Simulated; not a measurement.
Spin states of Hf(OH)4, started from a rough parent molecule geometry. Each multiplicity (1, 3) was relaxed separately from this start (or a copy with other small noise):

```xyz
9

Hf     0.0519    -0.2316    -0.0657
O      1.5351    -0.4165    -1.1143
H      2.1414     0.3143    -1.1237
O      0.4511    -0.0003     1.7615
H      0.3575     0.9088     2.0219
O     -0.6297     1.4506    -0.5922
H     -1.0945     1.4005    -1.4307
O     -1.3253    -1.5096    -0.1796
H     -1.4875    -1.9162     0.7227
```

Charge 0. Energies are electronic, without zero-point terms. Runs at multiplicity 5 are not shown (unconverged, doubtful or too high), so this orders the listed states alone. The multiplicity alone is fixed; the spatial state is the one that the search reached.

### Question
What spin state does B3LYP (VWN5)/def2-TZVP with def2 ECPs (unrestricted) prefer here?

### Answer
Singlet < triplet. The singlet lies lowest; the triplet follows 107.9 kcal/mol above it.

```tsv
state	ΔE (kcal/mol)	<S²>	point group	bonding	Hessian
singlet	0.0	0.00	C1 (close to S4)	centre tetrahedral (bonds: 4 Hf–O, 4 H–O)	minimum
triplet	107.9	2.01	C2	centre four-coordinate with largest angles of 139° and 139° (bonds: 4 Hf–O, 4 H–O)	minimum
```

- singlet: distances Hf1–O2 1.946 Å, Hf1–O4 1.947 Å, Hf1–O6 1.947 Å, Hf1–O8 1.946 Å; angles at Hf1 109, 109, 109, 109, 110, 110°.
- triplet: distances Hf1–O2 2.163 Å, Hf1–O4 1.936 Å, Hf1–O6 2.163 Å, Hf1–O8 1.936 Å; angles at Hf1 60, 101, 101, 113, 139, 139°.

Spin–orbit coupling is left out, which matters for heavy atoms.
